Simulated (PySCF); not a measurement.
C$_{2}$H$_{11}$N$_{3}$Sn, singlet, at a GFN2-xTB geometry (such geometries of metal compounds can be far from the true shape) (all electrons, no relativity), with bond 12-5 at 1.8 times its length. Base run: CASSCF(2,4)/STO-3G run with PySCF.

The PySCF input:
```python
from pyscf import gto, scf, mcscf
import numpy

mol = gto.Mole()
mol.atom = '''
    Sn    0.46883404    0.27879713   -0.22483366
    N     1.37186957   -1.47040635   -0.76551203
    N     1.33007612    0.69951859    1.55814848
    N    -1.50159179    0.04774272    0.25490789
    C    -2.44276141   -0.04773803   -0.83447254
    C    -1.79253828   -0.93611188    1.27048338
    H     0.46582346    1.53759077   -1.41786372
    H     2.31196343   -1.55116916   -0.40115032
    H     1.41938897   -1.64323524   -1.76158263
    H     0.82226597    1.40488934    2.07743526
    H     2.29057928    1.01220182    1.50615213
    H    -2.52035833   -1.85416873   -1.62616803
    H    -3.43713733    0.20044300   -0.45635086
    H    -2.18489520    0.66830121   -1.61245624
    H    -1.80259740   -1.95888043    0.87681762
    H    -1.05387333   -0.87170679    2.06556015
    H    -2.77802837   -0.72186541    1.69054944
'''
mol.basis = 'sto-3g'
mol.verbose = 4
mol.build()

mf = scf.RHF(mol)
mf.kernel()
mc = mcscf.CASSCF(mf, 4, 2)
mc.fix_spin_(ss=0.0)
mc.kernel()
occ = numpy.linalg.eigvalsh(mc.fcisolver.make_rdm1(mc.ci, mc.ncas, mc.nelecas))[::-1]
ss = mc.fcisolver.spin_square(mc.ci, mc.ncas, mc.nelecas)[0]
print('natural occupations', occ.round(4), ' <S^2>', round(ss, 4))
```

Each row names what was changed in the base input (with any setting that the change needs).

```tsv
change	ΔE vs base (kcal/mol)	natural occupations	<S^2> of the state	core-seconds (rough)
base	0.000	1.72 0.28 0.00 0.00	0.00	8
active space = 8 electrons, 7 orbitals	-19.46	2.00 1.98 1.97 1.73 0.27 0.03 0.02	0.00	20
start = MP2 natural orbitals	0.022	1.72 0.28 0.00 0.00	0.00	3
active space = 6 electrons, 6 orbitals	(withheld)	(withheld)	0.00	10
active space = 10 electrons, 9 orbitals	(withheld)	(withheld)	0.00	20
fix_spin_ = off	0.000	1.72 0.28 0.00 0.00	0.00	10
active space = 8 electrons, 8 orbitals	(withheld)	(withheld)	0.00	10
correction = SC-NEVPT2	-166.7	1.72 0.28 0.00 0.00	0.00	10
conv_tol = 1e-5	0.049	1.72 0.28 0.00 0.00	0.00	4
orbitals = fixed (CASCI)	29.46	1.88 0.12 0.00 0.00	0.00	1
state_average = 2 states	52.30	-	-	8
```

### Question
Some entries are withheld; supply them.

### Answer

- active space = 6 electrons, 6 orbitals, ΔE vs base (kcal/mol): -17.51
- active space = 6 electrons, 6 orbitals, natural occupations: 1.98 1.97 1.72 0.28 0.03 0.02
- active space = 10 electrons, 9 orbitals, ΔE vs base (kcal/mol): -26.87
- active space = 10 electrons, 9 orbitals, natural occupations: 1.99 1.98 1.98 1.97 1.73 0.27 0.03 0.02 0.02
- active space = 8 electrons, 8 orbitals, ΔE vs base (kcal/mol): -23.30
- active space = 8 electrons, 8 orbitals, natural occupations: 1.98 1.98 1.98 1.72 0.28 0.03 0.02 0.02

Active orbitals are taken around the Fermi level unless the row says otherwise; CASSCF can end in different local minima, and two programs can end on different orbitals. State-averaged rows give the lowest state.
